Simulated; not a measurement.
Correlation energies from several functionals, in hartree. Species: Yb [Xe] 4f14 6s2; Sc20+ 1s1; Ga3+ [Ar] 3d10; Po61+ [Ar] 3d5. Method: non-relativistic Kohn-Sham, exchange-only B88, spin-polarised, spherical densities, point nucleus; computed with a radial shooting solver on a logarithmic mesh with Libxc functionals. Every spin shell is full or empty, so the densities are truly spherical. Functionals are evaluated on that one density, not self-consistently.

PW92: Yb -7.1073; Sc20+ -0.060344; Ga3+ -2.6239; Po61+ -3.0123
VWN5: Yb -7.1369; Sc20+ -0.060259; Ga3+ -2.6365; Po61+ -3.0211
Wigner: Yb -3.7641; Sc20+ 0; Ga3+ -1.5077; Po61+ -1.1968
Chachiyo: Yb -7.0254; Sc20+ -0.060016; Ga3+ -2.5856; Po61+ -2.9778
PBEsol: Yb -4.6328; Sc20+ -0.0086796; Ga3+ -1.5822; Po61+ -1.4406
LYP: Yb -3.7345; Sc20+ 0; Ga3+ -1.3896; Po61+ -1.2352
P86: Yb -4.6508; Sc20+ -0.026744; Ga3+ -1.5673; Po61+ -1.8102
PW91: Yb -4.4324; Sc20+ -0.010337; Ga3+ -1.5056; Po61+ -1.4535
AM05: Yb -6.6740; Sc20+ -0.052607; Ga3+ -2.4214; Po61+ -2.7861
TPSS: Yb -4.1251; Sc20+ 0; Ga3+ -1.3877; Po61+ -1.2385
revTPSS: Yb -4.1653; Sc20+ 0; Ga3+ -1.4068; Po61+ -1.2476
SCAN: Yb -4.1954; Sc20+ 0; Ga3+ -1.3836; Po61+ -1.2386
B95: Yb -5.1130; Sc20+ 0; Ga3+ -1.6698; Po61+ -1.9075
Tao-Mo: Yb -4.0257; Sc20+ 0; Ga3+ -1.3223; Po61+ -1.1817

Timing: 4 timed runs behind this took 0.07 to 0.44 s of wall time each, on one thread (processor not recorded).
